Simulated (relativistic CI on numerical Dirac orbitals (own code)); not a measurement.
## Level scheme of Rn XI

These numbers are calculated, not measured: Dirac-Coulomb-Breit CI, separate exchange-only KLI orbitals for each configuration, QED by a radiative potential, unscaled Slater integrals (own radial code, finite nucleus).

Configurations in the expansion (outside the closed core [Kr] 4d10 4f14): 5s2 5p6 5d8, 5s2 5p6 5d7 6s, 5s2 5p6 5d7 5f, 5s2 5p5 5d9, 5s2 5p6 5d7 6p, 5s2 5p6 5d7 5g, 5s2 5p6 5d6 6s 6p, 5s2 5p6 5d6 5f 6s, 5s 5p6 5d9, 5s2 5p6 5d7 6d, 5s2 5p5 5d8 5f, 5s2 5p6 5d7 7s, 5s2 5p6 5d7 7p, 5s2 5p6 5d7 6f, 5s2 5p5 5d8 5g, 5s2 5p5 5d8 6s, 5s2 5p6 5d7 7d, 5s2 5p6 5d7 8s, 5s 5p6 5d8 5f, 5p6 5d10, 5s2 5p6 5d7 8p, 5s2 5p6 5d6 5g 6p, 5s2 5p6 5d7 6g, 5s2 5p5 5d8 6p, 5p6 5d9 5f, 5s2 5p6 5d6 6s2, 5s2 5p6 5d5 5f 6s2, 5s2 5p6 5d5 6s2 6p, 5s2 5p6 5d5 5g 6s2. Double excitations out of closed p, d and f shells are left out; levels of such configurations are missing from the list, as are those of other unlisted configurations, and high levels can miss mixing partners. These lack a partner that the ground configuration has and come out too high: 5s2 5p5 5d8 5f, 5s2 5p5 5d8 5g, 5s2 5p5 5d8 6s, 5s2 5p5 5d8 6p.

The lowest level is 5s2 5p6 5d8 3F_4, with 91 % of that term; Hund's rules for 5s2 5p6 5d8 give 3F with J = 4, in agreement.

| No. | Configuration | Term | J | E (cm⁻¹) | % | Landé g | Lifetime (s) | jj configuration (%) |
| --- | --- | --- | --- | --- | --- | --- | --- | --- |
| 1 | 5s2 5p6 5d8 | 3F | 4 | 0 | 91 | 1.230 |  | 5d5/2^4 (96) |
| 2 | 5s2 5p6 5d8 | 1D | 2 | 13334 | 49 | 1.140 | 1.14e+02 | 5d5/2^4 (98) |
| 3 | 5s2 5p6 5d8 | 3F | 3 | 36439 | 99 | 1.082 | 8.33e-04 | 5d3/2^3 5d5/2^5 (99) |
| 4 | 5s2 5p6 5d8 | 3P | 0 | 39358 | 71 |  | 8.33e-01 | 5d5/2^4 (89) |
| 5 | 5s2 5p6 5d8 | 3P | 2 | 49093 | 51 | 1.121 | 1.46e-03 | 5d3/2^3 5d5/2^5 (94) |
| 6 | 5s2 5p6 5d8 | 3P | 1 | 55733 | 99 | 1.500 | 1.44e-03 | 5d3/2^3 5d5/2^5 (99) |
| 7 | 5s2 5p6 5d8 | 1G | 4 | 59203 | 91 | 1.019 | 1.90e-03 | 5d3/2^3 5d5/2^5 (96) |
| 8 | 5s2 5p6 5d8 | 3F | 2 | 84053 | 46 | 0.903 | 4.29e-04 | 5d3/2^2 5d5/2^6 (94) |
| 9 | 5s2 5p6 5d8 | 1S | 0 | 126262 | 72 |  | 1.81e-04 | 5d3/2^2 5d5/2^6 (89) |
| 10 | 5s2 5p6 5d7 6s | 5F | 5 | 354413 | 76 | 1.349 | 2.18e-05 | 5d5/2^3 6s (90) |
| 11 | 5s2 5p6 5d7 6s | 3F | 4 | 366959 | 37 | 1.205 | 2.57e-06 | 5d5/2^3 6s (88) |
| 12 | 5s2 5p6 5d7 6s | 3P | 2 | 377143 | 48 | 1.456 | 4.75e-06 | 5d5/2^3 6s (94) |
| 13 | 5s2 5p6 5d7 6s | 3D | 3 | 381070 | 36 | 1.388 | 7.91e-06 | 5d5/2^3 6s (78) |
| 14 | 5s2 5p6 5d7 6s | 3D | 1 | 381097 | 31 | 0.892 | 3.21e-06 | 5d5/2^3 6s (90) |
| 15 | 5s2 5p6 5d7 6s | 5F | 2 | 387522 | 31 | 1.136 | 3.73e-06 | 5d5/2^3 6s (72) |
| 16 | 5s2 5p6 5d7 6s | 5F | 4 | 392867 | 61 | 1.273 | 3.09e-06 | 5d3/2^3 5d5/2^4 6s (85) |
| 17 | 5s2 5p6 5d7 6s | 5F | 3 | 397139 | 46 | 1.300 | 5.83e-06 | 5d3/2^3 5d5/2^4 6s (87) |
| 18 | 5s2 5p6 5d7 6s | 5F | 1 | 405685 | 35 | 1.193 | 8.89e-06 | 5d3/2^3 5d5/2^4 6s (90) |
| 19 | 5s2 5p6 5d7 6s | 3G | 5 | 406384 | 47 | 1.185 | 3.81e-06 | 5d3/2^3 5d5/2^4 6s (88) |
| 20 | 5s2 5p6 5d7 6s | 3F | 3 | 409250 | 43 | 1.292 | 2.10e-06 | 5d3/2^3 5d5/2^4 6s (95) |
| 21 | 5s2 5p6 5d7 6s | 3F | 2 | 411158 | 28 | 1.144 | 1.82e-06 | 5d3/2^3 5d5/2^4 6s (84) |
| 22 | 5s2 5p6 5d7 6s | 3H | 4 | 412380 | 34 | 1.030 | 2.20e-06 | 5d3/2^3 5d5/2^4 6s (97) |
| 23 | 5s2 5p6 5d7 6s | 3P | 1 | 416676 | 31 | 1.457 | 1.83e-06 | 5d3/2^3 5d5/2^4 6s (86) |
| 24 | 5s2 5p6 5d7 6s | 3P | 2 | 417710 | 50 | 1.340 | 1.47e-06 | 5d3/2^3 5d5/2^4 6s (74) |
| 25 | 5s2 5p6 5d7 6s | 3H | 6 | 418425 | 100 | 1.166 | 3.19e-06 | 5d3/2^3 5d5/2^4 6s (100) |
| 26 | 5s2 5p6 5d7 6s | 3P | 0 | 421578 | 99 |  | 1.93e-06 | 5d3/2^3 5d5/2^4 6s (99) |
| 27 | 5s2 5p6 5d7 6s | 1H | 5 | 424484 | 50 | 1.025 | 2.34e-06 | 5d3/2^3 5d5/2^4 6s (97) |
| 28 | 5s2 5p6 5d7 6s | 3G | 3 | 426140 | 62 | 0.880 | 3.17e-06 | 5d3/2^3 5d5/2^4 6s (84) |
| 29 | 5s2 5p6 5d7 6s | 3F | 4 | 427602 | 36 | 1.099 | 2.22e-06 | 5d3/2^3 5d5/2^4 6s (91) |
| 30 | 5s2 5p6 5d7 6s | 3F | 2 | 437073 | 77 | 0.770 | 2.65e-06 | 5d3/2^3 5d5/2^4 6s (91) |
| 31 | 5s2 5p6 5d7 6s | 3F | 3 | 438496 | 44 | 1.109 | 2.05e-06 | 5d3/2^3 5d5/2^4 6s (85) |
| 32 | 5s2 5p6 5d7 6s | 3P | 2 | 444207 | 28 | 1.240 | 2.36e-06 | 5d3/2^2 5d5/2^5 6s (72) |
| 33 | 5s2 5p6 5d7 6s | 3D | 3 | 444329 | 44 | 1.253 | 2.25e-06 | 5d3/2^2 5d5/2^5 6s (89) |
| 34 | 5s2 5p6 5d7 6s | 3P | 1 | 445994 | 41 | 1.072 | 2.41e-06 | 5d3/2^2 5d5/2^5 6s (70) |
| 35 | 5s2 5p6 5d7 6s | 3F | 2 | 450917 | 39 | 1.110 | 1.67e-06 | 5d3/2^2 5d5/2^5 6s (95) |
| 36 | 5s2 5p6 5d7 6s | 3P | 1 | 455076 | 44 | 1.318 | 3.31e-06 | 5d3/2^2 5d5/2^5 6s (61) |
| 37 | 5s2 5p6 5d7 6s | 3H | 4 | 456985 | 52 | 0.942 | 2.93e-06 | 5d3/2^2 5d5/2^5 6s (95) |
| 38 | 5s2 5p6 5d7 6s | 1H | 5 | 458455 | 43 | 1.072 | 1.91e-06 | 5d3/2^2 5d5/2^5 6s (94) |
| 39 | 5s2 5p6 5d7 6s | 3D | 2 | 462258 | 46 | 1.152 | 1.59e-06 | 5d3/2^3 5d5/2^4 6s (82) |
| 40 | 5s2 5p6 5d7 6s | 3P | 0 | 462682 | 99 |  | 1.10e-06 | 5d3/2^2 5d5/2^5 6s (99) |
| 41 | 5s2 5p6 5d7 6s | 3D | 1 | 463779 | 43 | 0.900 | 1.43e-06 | 5d3/2^3 5d5/2^4 6s (50) |
| 42 | 5s2 5p6 5d7 6s | 3F | 4 | 464667 | 57 | 1.147 | 2.16e-06 | 5d3/2^2 5d5/2^5 6s (89) |
| 43 | 5s2 5p6 5d7 6s | 1F | 3 | 468178 | 50 | 0.979 | 1.50e-06 | 5d3/2^2 5d5/2^5 6s (79) |
| 44 | 5s2 5p6 5d7 6p | 5D° | 4 | 493235 | 37 | 1.325 | 2.94e-10 | 5d5/2^3 6p1/2 (93) |
| 45 | 5s2 5p6 5d7 6s | 3D | 3 | 497065 | 78 | 1.294 | 1.90e-06 | 5d3/2^2 5d5/2^5 6s (93) |
| 46 | 5s2 5p6 5d7 6p | 3G° | 5 | 497502 | 38 | 1.215 | 3.23e-10 | 5d5/2^3 6p1/2 (92) |
| 47 | 5s2 5p6 5d7 6s | 3D | 2 | 500813 | 49 | 1.096 | 1.53e-06 | 5d3/2^2 5d5/2^5 6s (59) |
| 48 | 5s2 5p6 5d7 6s | 3D | 1 | 501941 | 62 | 0.661 | 1.83e-06 | 5d3/2 5d5/2^6 6s (85) |
| 49 | 5s2 5p6 5d7 6s | 1D | 2 | 506854 | 61 | 1.048 | 1.19e-06 | 5d3/2 5d5/2^6 6s (53) |
| 50 | 5s2 5p6 5d7 6p | 3P° | 1 | 511745 | 31 | 1.317 | 2.62e-10 | 5d5/2^3 6p1/2 (94) |
| 51 | 5s2 5p6 5d7 6p | 3D° | 2 | 513325 | 28 | 1.110 | 3.08e-10 | 5d5/2^3 6p1/2 (94) |
| 52 | 5s2 5p6 5d7 6p | 3D° | 2 | 517479 | 29 | 1.337 | 2.56e-10 | 5d5/2^3 6p1/2 (84) |
| 53 | 5s2 5p6 5d7 6p | 3F° | 3 | 519679 | 24 | 1.167 | 3.11e-10 | 5d5/2^3 6p1/2 (82) |
| 54 | 5s2 5p6 5d7 6p | 5F° | 3 | 528494 | 39 | 1.261 | 1.44e-10 | 5d3/2^3 5d5/2^4 6p1/2 (93) |
| 55 | 5s2 5p6 5d7 6p | 5G° | 4 | 531160 | 41 | 1.143 | 2.16e-10 | 5d3/2^3 5d5/2^4 6p1/2 (94) |
| 56 | 5s2 5p6 5d7 6p | 5S° | 2 | 539727 | 27 | 1.527 | 2.81e-10 | 5d3/2^3 5d5/2^4 6p1/2 (87) |
| 57 | 5s2 5p6 5d7 6p | 3F° | 2 | 542307 | 28 | 0.904 | 1.80e-10 | 5d3/2^3 5d5/2^4 6p1/2 (92) |
| 58 | 5s2 5p6 5d7 6p | 3D° | 1 | 542349 | 39 | 0.863 | 1.47e-10 | 5d3/2^3 5d5/2^4 6p1/2 (93) |
| 59 | 5s2 5p6 5d7 6p | 3I° | 5 | 544099 | 27 | 1.051 | 2.88e-10 | 5d3/2^3 5d5/2^4 6p1/2 (89) |
| 60 | 5s2 5p6 5d7 6p | 3G° | 4 | 544826 | 22 | 1.151 | 5.69e-11 | 5d3/2^3 5d5/2^4 6p1/2 (89) |
| 61 | 5s2 5p6 5d7 6p | 5D° | 0 | 545170 | 54 |  | 3.14e-10 | 5d3/2^3 5d5/2^4 6p1/2 (91) |
| 62 | 5s2 5p6 5d7 6p | 3D° | 3 | 549294 | 28 | 1.252 | 4.69e-11 | 5d3/2^3 5d5/2^4 6p1/2 (85) |
| 63 | 5s2 5p6 5d7 6p | 3D° | 1 | 553094 | 25 | 1.374 | 4.84e-11 | 5d3/2^3 5d5/2^4 6p1/2 (91) |
| 64 | 5s2 5p6 5d7 6p | 3I° | 6 | 555457 | 44 | 1.048 | 3.55e-10 | 5d3/2^3 5d5/2^4 6p1/2 (97) |
| 65 | 5s2 5p6 5d7 6p | 3G° | 5 | 557376 | 66 | 1.154 | 3.66e-11 | 5d3/2^3 5d5/2^4 6p1/2 (92) |
| 66 | 5s2 5p6 5d7 6p | 3H° | 4 | 560106 | 43 | 0.958 | 2.05e-10 | 5d3/2^3 5d5/2^4 6p1/2 (85) |
| 67 | 5s2 5p6 5d7 6p | 3G° | 3 | 562109 | 34 | 0.997 | 6.53e-11 | 5d3/2^3 5d5/2^4 6p1/2 (86) |
| 68 | 5s2 5p6 5d7 6p | 5G° | 6 | 565212 | 70 | 1.279 | 9.41e-11 | 5d5/2^3 6p3/2 (92) |
| 69 | 5s2 5p6 5d7 6p | 3G° | 5 | 566094 | 50 | 1.271 | 3.85e-11 | 5d5/2^3 6p3/2 (84) |
| 70 | 5s2 5p6 5d7 6p | 3G° | 3 | 569867 | 46 | 0.957 | 4.46e-11 | 5d3/2^3 5d5/2^4 6p1/2 (81) |

Energies count from the lowest computed level; ° marks odd parity; lifetimes are radiative, by E1, M1, E2, M2, E3 decay to levels of this space only. Filled j subshells are mostly left out of the jj labels.

The mean weight of the leading LS term, summed over parents, in these 70 levels is 50 %, and that of the leading jj configuration (from the same eigenvectors) 87 %, so jj coupling describes them better and the LS labels are nominal.

At this charge energies of transitions that change n are usually good to better than 1 %, and those within a shell (Δn = 0) to a few per cent. Terms inside the open d or f shell come out 10 to 20 % too wide with unscaled integrals. Levels and lines within the n = 5 or 6 shells can be off by up to 10 % or somewhat more, and those that change n by about 2 %, since core polarisation is missing.

LS names give the leading component of a level, which can be under half, so a name can repeat, a term be missing and a line seem to break the LS rules.

The calculation behind this took 16 s (wall time) on one thread of Intel Xeon Platinum 8259CL (Skylake/Cascade Lake). The host was shared, so the time is rough.
